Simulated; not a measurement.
The carbon ion C5+, 1 electrons, occupied as 1s0.75 2p0.25 (fractional occupations, a model configuration). Method: Dirac Kohn-Sham, BLYP, spin-unpolarised, spherical densities, finite nucleus; open shells fill j = l - 1/2 first; Fermi nuclear charge, rms radius 2.4702 fm; computed with a radial shooting solver on a logarithmic mesh with Libxc functionals.

Radial electron density D(r) = 4 pi r^2 rho(r):

```
   r/bohr * D(r) (the largest magnitude, 2.44, reaches the edge; | marks zero)
  0.00837 |*
  0.01014 |*
  0.01219 | *
  0.01477 |  *
  0.01775 |   *
  0.02151 |    *
  0.02607 |      *
  0.03133 |         *
  0.03796 |            *
  0.04563 |                 *
  0.05529 |                      *
  0.06646 |                            *
  0.08053 |                                   *
  0.09758 |                                          *
   0.1173 |                                                *
   0.1421 |                                                     *
   0.1708 |                                                      *
    0.207 |                                                    *
   0.2508 |                                             *
   0.3015 |                                    *
   0.3653 |                          *
   0.4391 |                  *
    0.532 |           *
   0.6446 |        *
   0.7748 |      *
   0.9388 |    *
    1.128 |   *
    1.367 | *
    1.644 |*
    1.991 *
    2.413 *
      2.9 *
```

D(r) has 1 maximum, at r = 0.168 bohr.

Cost: the calculation behind this took 0.03 s of wall time on one thread (processor not recorded).
